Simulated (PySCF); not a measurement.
**Löwdin shares of the frontier orbitals**

C₃H₁₂OSi₂.
Geometry (PBE0-D3(BJ)/def2-SVP, Å), atoms numbered from 1 in this order:
```xyz
18
C3H12OSi2 angstrom
C      2.5321   -1.0997   -0.5894
O      1.5587   -0.4607    0.1766
C      0.5499    0.1462   -0.5820
C     -0.4926    0.7232    0.3615
Si    -0.9306   -0.5453    1.7056
Si    -2.0332    1.3312   -0.5439
H      3.0566   -0.3935   -1.2628
H      3.2681   -1.5389    0.0981
H      2.1028   -1.9096   -1.2122
H      0.0824   -0.6044   -1.2570
H      0.9790    0.9349   -1.2354
H     -0.0671    1.6002    0.8840
H     -2.2120   -0.1338    2.3647
H     -1.1495   -1.8795    1.0665
H      0.1137   -0.6535    2.7638
H     -1.6531    2.2108   -1.6950
H     -2.9011    2.1077    0.3900
H     -2.8119    0.1727   -1.0834
```

Computed, not measured: TDDFT CAM-B3LYP/def2-SVPD, vertical, gas phase, core orbitals frozen in the response (PySCF 2.14.0, density-fitted response routines).

Frontier orbitals with the atoms that hold most of them (Löwdin shares over 4%, at most four atoms; ? is withheld):

```tsv
orbital	ε (eV)	atoms
HOMO-3	-10.71	Si5 20%, O2 18%, H14 16%, C4 10%
HOMO-2	-10.29	Si5 22%, C4 21%, H13 14%, H15 9%
HOMO-1	-9.87	?
HOMO	?	?
LUMO	1.07	Si6 22%, Si5 13%, C3 8%, C1 7%
LUMO+1	1.48	Si5 14%, C1 14%, Si6 12%, O2 6%
LUMO+2	1.56	Si6 37%, H16 11%, H17 9%, C1 9%
```

Task: Give the leading atoms of the HOMO-1.

Result: C4 (bonded to C, 2 Si and H) 32%; Si5 (bonded to C and 3 H) 18%; Si6 (bonded to C and 3 H) 14%; H16 (bonded to Si) 10%. By element: silicon 33%, carbon 32% or more, hydrogen 10% or more.

Task: Which atoms hold the HOMO, and with what shares?

Result: O2 (bonded to 2 C) 55%; C3 (bonded to C, O and 2 H) 11%; C1 (bonded to O and 3 H) 9%; H11 (bonded to C) 6%. By element: oxygen 55%, carbon 20% or more, hydrogen 6% or more.

Task: What is the HOMO energy, and the HOMO–LUMO gap?

Result: ε(HOMO) = -9.18 eV; the gap is 10.25 eV (0.3765 hartree).

Task: The HOMO–LUMO gap is 10.25 eV. Where does the response calculation put the lowest singlet, and from which orbitals?

Result: S1 is at 7.26 eV (f = 0.022), 2.98 eV below the gap, made of HOMO→LUMO (66%), HOMO→LUMO+2 (15%), HOMO→LUMO+1 (9%). Without the coupling terms of the response equations the lowest excitation would equal the gap.

Next come S2 at 7.87 eV (f 0.013), HOMO→LUMO+1 (47%), HOMO-1→LUMO (24%), HOMO→LUMO (12%); S3 at 8.03 eV (f 0.0058), HOMO-1→LUMO (49%), HOMO→LUMO+1 (20%), HOMO-1→LUMO+1 (15%); S4 at 8.16 eV (f 0.023), HOMO→LUMO+3 (42%), HOMO→LUMO+4 (27%), HOMO→LUMO+8 (11%); S5 at 8.36 eV (f 0.042), HOMO-2→LUMO (38%), HOMO-2→LUMO+1 (14%), HOMO-1→LUMO+4 (9%).

Löwdin shares depend on the basis, the more so with diffuse functions.

One conformer stands for the species.

The TDDFT CAM-B3LYP/def2-SVPD run behind this (18 atoms in its input) took 4.8 min (wall time) on one thread (processor not recorded).
